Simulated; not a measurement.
Reactions of C5H8 (`C=CCC=C`).

Gas-phase electronic energies from the program, PBE0-D4/def2-TZVP geometries. CCSD(T)/CBS is the MP2 limit (def2-TZVPP, def2-QZVPP) plus CCSD(T) − MP2 in def2-TZVPP, frozen cores. This one scheme is used for every species. Functionals use def2-TZVPP. For Ge, Se outer-core shells are correlated without core-valence functions, which leaves a few kJ/mol of doubt a bond. Scalar relativity is left out up to krypton. One conformer a species, not always the lowest.

```tsv
reaction	CCSD(T)/CBS(def2) (kcal/mol)
`C=CCC=C` + `OC[SeH]` → `C=C[Se]CO` + `C=CC`	-0.4
`C=CCC=C` + `B[NH][GeH3]` → `B[N]([GeH3])C=C` + `C=CC`	1.2
`C=CCC=C` + `C#CO` → `C#COC=C` + `C=CC`	6.5
`C=CCC=C` → `CC1(C)C=C1`	?
`C=CCC=C` + `C=CS` → `C=CCSC=C` + `C=C`	1.3
`C=CCC=C` + `CC(C)N[SiH3]` → `C=CCN([SiH3])C(C)C` + `C=C`	?
`C=CCC=C` + `[OH][AlH2]` → `C=CC[O][AlH2]` + `C=C`	?
`C=CCC=C` + `ClBCl` → `C=CCB(Cl)Cl` + `C=C`	-8.9
`C=CCC=C` + `C=CCS` → `C=CCSC=C` + `C=CC`	-1.7
```

(1) Fill in the missing values. (Estimate.)

Largest T1 diagnostic: 0.013, for `C#COC=C`.

Answers

(1) The program gave: `C=CCC=C` → `CC1(C)C=C1`: +28.3 kcal/mol; `C=CCC=C` + `CC(C)N[SiH3]` → `C=CCN([SiH3])C(C)C` + `C=C`: +10.4 kcal/mol; `C=CCC=C` + `[OH][AlH2]` → `C=CC[O][AlH2]` + `C=C`: +14.9 kcal/mol.

Wall-clock times of runs on species here: PBE0-D4/def2-TZVP vibrational analysis (14 runs), 10 s to 8.1 min each. They ran on 2 to 4 threads of various AMD EPYC, Arm Neoverse and Intel Xeon processors (where recorded). Some shared hosts; development build.
